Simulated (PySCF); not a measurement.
Choosing a molecule for a target property.

All species are isolated and taken at one optimised geometry, non-relativistic unless stated; the electronic structure was computed with PySCF and density fitting.

Dipoles, sizes and rotational constants follow the conformer. The torsions of the flexible species, by atom-mapped SMILES:
- `[O:1]=[C:2]([OH:3])[c:4]1[n:5][cH:6][cH:7][cH:8][n:9]1`: O1–C2–C4–N5 180°, H–O3–C2–O1 0°
- `[CH2:1]=[CH:2][CH2:3][O:4][c:5]1[cH:6][cH:7][n:8][s:9]1`: C1–C2–C3–O4 130°, C2–C3–O4–C5 73°, C3–O4–C5–C6 8°

The conformers of `N#CC1=C[S@](=O)CCC1` and `N#C[C@@H]1CC=C[S@@](=O)C1` aren't listed.

(1) Wanted: lowest singlet excitation above 5 eV (TDDFT PBE0/def2-SVPD) and HOMO–LUMO gap above 5.3 eV (PBE0/def2-SVPD), at GFN2-xTB geometries. Which candidate meets both?
A. `[S@]1(C=C(CCC1)C#N)=O`
B. `C(Oc1sncc1)C=C`
C. `N#C[C@@H]1CC=C[S@@](=O)C1`
D. `O=C(O)c1ncccn1`

## Answers

(1) B. Computed values:
```
                  species  lowest singlet excitation  HOMO–LUMO gap
           O=C(O)c1ncccn1                    3.77 eV        5.43 eV
    [S@]1(C=C(CCC1)C#N)=O                    3.97 eV        5.13 eV
N#C[C@@H]1CC=C[S@@](=O)C1                    4.54 eV        5.99 eV
           C(Oc1sncc1)C=C                    5.46 eV        6.30 eV
```

Timing: 4 timed runs behind this (TDDFT PBE0/def2-SVPD; inputs of 13 to 16 atoms) took 31 to 63 s of wall time each, on one thread of various AMD EPYC, Arm Neoverse and Intel Xeon processors. The hosts were shared, so the times are rough.
